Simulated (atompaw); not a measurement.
**Pseudopotential generation for W: PAW (atompaw), LDA (PW92), scalar-relativistic.**

| Property | Result |
| --- | --- |
| Element | W (Z = 74) |
| Generator | atompaw 4.2.0.5 |
| Type | PAW |
| Functional | LDA (PW92) |
| Relativity | scalar-relativistic |
| Frozen core | [Kr] 4d10 4f14 |
| Valence charge | 14 |
| Reference configuration | 5s2 5p6 5d4 6s2 6p0 |
| Partial waves | 5s (bound): rc 1.15 bohr; 6s (bound): rc 2.80 bohr; 5p (bound): rc 1.70 bohr; 6p (bound, empty): rc 2.55 bohr; 5d (bound): rc 2.80 bohr; 5d channel at 2.8 Ry: rc 2.80 bohr |
| Local potential | bessel scheme, radius 2.80 bohr |
| Core correction | smooth core density matched at 1.90 bohr |
| Augmentation charge | sinc compensation charge, radius 2.60 bohr; PAW radius 2.80 bohr; waves and projectors: custom rrkj vanderbiltortho |

All-electron outer shells of the reference configuration (LDA (PW92), scalar-relativistic, ld1.x):

| shell | level (eV) | outermost node (bohr) | outermost maximum (bohr) |
| --- | --- | --- | --- |
| 4d | -238.25 | 0.22 | 0.45 |
| 5s | -79.30 | 0.53 | 0.96 |
| 5p | -43.39 | 0.57 | 1.09 |
| 4f | -33.46 | – | 0.43 |
| 6s | -5.90 | 1.28 | 2.64 |
| 5d | -4.68 | 0.63 | 1.50 |
| 6p | -1.46 | 1.54 | 3.75 |

Results:

| Item | Value |
| --- | --- |
| Cutoffs needed | 30 Ry and 80 Ry (the cutoffs (Ry, on a coarse ladder) from which the occupation-weighted sum of valence levels, in a spherical-Bessel basis at the reference potential, stays within 10 and 1 mRy of its value at 400 Ry) |
| Ghost test | no extra level below or beside the all-electron valence levels (s, p, d, f tested) (spherical-Bessel basis up to 400 Ry, 20 bohr box) |
| Lowest eigenvalue of the overlap operator | 0.40 (s channel) |
| Overlap eigenvalues printed by atompaw (projector basis) | 0.257, 0.454, 1, 10.4, 64.2, 242 |
| Share of each valence orbital outside the PAW sphere | 5s 0 %, 6s 58 %, 5p 0 %, 6p 87 %, 5d 18 % |

Generation and tests took about 13 s on one core of a shared server CPU.
